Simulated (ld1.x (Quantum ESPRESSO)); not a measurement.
**selenium: ultrasoft pseudisation with LDA (PZ), scalar-relativistic reference atom.**

* Element: selenium
* Generator: ld1.x (Quantum ESPRESSO) 7.5
* Type: ultrasoft
* Functional: LDA (PZ)
* Relativity: scalar-relativistic
* Frozen core: [Ar]
* Valence charge: 16
* Reference configuration: 3d10 4s2 4p2 (charge +2)
* Partial waves: 4s (bound): rcut 1.00, rcutus 1.25 bohr; 4s channel at -2.35 Ry: rcut 1.00, rcutus 1.25 bohr; 4p (bound): rcut 1.45, rcutus 1.90 bohr; 4p channel at 0.35 Ry: rcut 1.45, rcutus 1.90 bohr; 3d (bound): rcut 0.85, rcutus 0.90 bohr; 3d channel at -5.1 Ry: rcut 0.85, rcutus 0.90 bohr
* Local potential: all-electron potential smoothed inside 1.30 bohr (lloc = -1)
* Core correction: none
* Augmentation charge: PSQ, inside the norm-conserving radii

All-electron outer shells of the reference configuration (LDA (PZ), scalar-relativistic, ld1.x):

```csv
shell,level (eV),outermost node (bohr),outermost maximum (bohr)
3p,-175.48,0.21,0.50
3d,-76.11,–,0.45
4s,-37.91,0.70,1.47
4p,-25.71,0.73,1.69
```

**Question.** Does this generation succeed?

**Answer.** No. ld1.x (Quantum ESPRESSO) 7.5 stopped with "run_pseudo: Errors in PS-KS equation": the pseudo-atom solver did not find the valence states with the expected number of nodes, which is the usual sign of a ghost state. Before that it printed "Warning: n=1, l=0 expected 0 nodes, found 1".

Cost: the calculation behind this lasted 0.92 s of wall time on one thread (processor not recorded).
